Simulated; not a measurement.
Reaction (formal exchange of groups at the Si–C bond): `C[SiH2]CB(F)F` + `FCF` → `C[SiH2]C(F)F` + `CB(F)F`

Program: an electronic-structure code. Geometries: PBE0-D4/def2-TZVP. ΔE: electronic, gas phase. CCSD(T)/CBS is the MP2 limit (def2-TZVPP, def2-QZVPP) plus CCSD(T) − MP2 in def2-TZVPP, frozen cores. This one scheme is used for every species. DFT in def2-TZVPP. B3LYP here is the variant with VWN-RPA as its local correlation; programs differ in this. Each species was taken in one conformer, which may not be the lowest.

Problem. Is it downhill or uphill in electronic energy at CCSD(T)/CBS, and by how much? (Estimate.)

Solution. The calculation gave: Uphill: ΔE = +9.0 kcal/mol.

Problem. What do these levels give: PBE-D4, PBE0-D4, ωB97X-V, PBE, PBE0, B3LYP, HF/def2-TZVPP, MP2/def2-TZVPP, SCS-MP2/def2-TZVPP, CCSD(T)/def2-TZVPP, HF/CBS(def2), MP2/CBS(def2)? (Best estimate.)

Solution. The program gave: PBE-D4 7.7, PBE0-D4 9.1, ωB97X-V 8.1, PBE 7.1, PBE0 8.5, B3LYP 6.9, HF/def2-TZVPP 9.2, MP2/def2-TZVPP 10.7, SCS-MP2/def2-TZVPP 10.0, CCSD(T)/def2-TZVPP 9.6, HF/CBS(def2) 9.2, MP2/CBS(def2) 10.1 kcal/mol.

Largest T1 diagnostic among the species: 0.012.

From PBE to PBE0 (25 % exact exchange), in def2-TZVPP and without D4, ΔE moves by +1.4 kcal/mol. The D4 term adds +1.0 kcal/mol with B3LYP and +0.6 kcal/mol with PBE0; it sums over pairs of atoms, weighted by their polarisabilities, and B3LYP, whose exchange is more repulsive, gets the larger term.

Wall times of runs on species here (5 to 13 atoms): PBE-D4/def2-TZVPP single point (4 runs), 0.5 to 5.5 s each on 2 to 4 threads, plus one NVIDIA H100 GPU for one of the runs; PBE0-D4/def2-TZVP vibrational analysis (2 runs), 7 to 33 s each on 2 to 4 threads. They ran on various AMD EPYC, Arm Neoverse and Intel Xeon processors (where recorded). Some hosts and some GPUs were shared with other jobs. The program was a development build.
